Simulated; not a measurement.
The numbers below are computed, except where a source is named.
All-electron atom: Fm89+ in [Ne] 3s1 (the NIST ground configuration).

Code: a radial shooting solver on a logarithmic mesh with Libxc functionals. Model: non-relativistic Kohn-Sham, PBE, spin-polarised, spherical densities, point nucleus; open shells are filled with parallel spins first (spin-orbit coupling, left out, can overturn this in heavy ions); relativity is left out, which matters for an element this heavy.

Energy parts (eV):
part                       energy
total                  -533594.35
kinetic                 533581.69
electron-nucleus      -1092426.60
Hartree                  29978.93
exchange-correlation     -4728.37

Orbitals (lengths in bohr, moments of r in powers of bohr; r(max) is where P^2 peaks):
| orbital | occ. | eigenvalue (eV) | r(max) |
|---|---|---|---|
| 1s up | 1 | -128657.4 | 0.01004 |
| 1s down | 1 | -128652.3 | 0.01004 |
| 2s up | 1 | -29739.15 | 0.05377 |
| 2s down | 1 | -29732.22 | 0.05377 |
| 2p up | 3 | -29244.33 | 0.04153 |
| 2p down | 3 | -29238.55 | 0.04153 |
| 3s up | 1 | -12776.74 | 0.1378 |
| 3s down | 0 | -12743.40 | 0.1377 |

The highest occupied level is 3s up at -12776.7 eV. Spin moment in Bohr magnetons: 1. Virial ratio -V/T = 2.00002. For comparison, the ionisation energy in NIST's Atomic Spectra Database is 15000 eV (theoretical). In exact Kohn-Sham theory the highest level is minus the ionisation energy, but local and semilocal functionals leave it too shallow, through self-interaction and a potential that decays too fast; potentials with the right tail come closer. Summed over all electrons, <r^2> = 0.05271 bohr^2, which gives a Langevin (diamagnetic) susceptibility term of -0.0417 x 10^-6 cm^3/mol. The spin density at the nucleus is 10290 e/bohr^3 (1s 18, 2s -6, 3s 10279).

Time and hardware: the calculation behind this took 0.06 s of wall time on one thread (processor not recorded).
